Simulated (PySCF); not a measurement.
# Working out the ionisation energy of Rn²⁺

Rn²⁺ [Xe] 4f14 5d10 6s2 6p4 (3P) → Rn³⁺ [Xe] 4f14 5d10 6s2 6p3 (4S). Calculation: PySCF 2.14, in aug-cc-pVTZ-PP with one added diffuse shell each of d, f type with ECP60MDF (6s5p5d3f, 67 functions); a scalar-relativistic core potential. Frozen: 5s2 5p6 5d10. Energies in hartree (1 hartree = 27.21139 eV):

```
            part  Rn²⁺ (lower)  Rn³⁺ (upper)
             UHF   -286.454383   -285.442947
CCSD correlation     -0.090825     -0.063554
             (T)     -0.001942     -0.001219
```

**Question.** What does Hartree-Fock give?

**Answer.** (-285.442947) − (-286.454383) = 1.011436 hartree = 27.523 eV.

**Question.** What do CCSD and CCSD(T) give?

**Answer.** The CCSD correlation energies differ by 0.027271 hartree = 0.742 eV and the triples by 0.000723 hartree = 0.020 eV, so CCSD gives 28.265 eV and CCSD(T) 28.285 eV.

Reference: 29.4 ± 1 eV (semi-empirical (NIST evaluation); NIST Atomic Spectra Database, ionization energies), between the lowest levels; spin-orbit coupling is absent from the calculation.

What remains against the reference includes basis incompleteness, the frozen core and higher excitations.
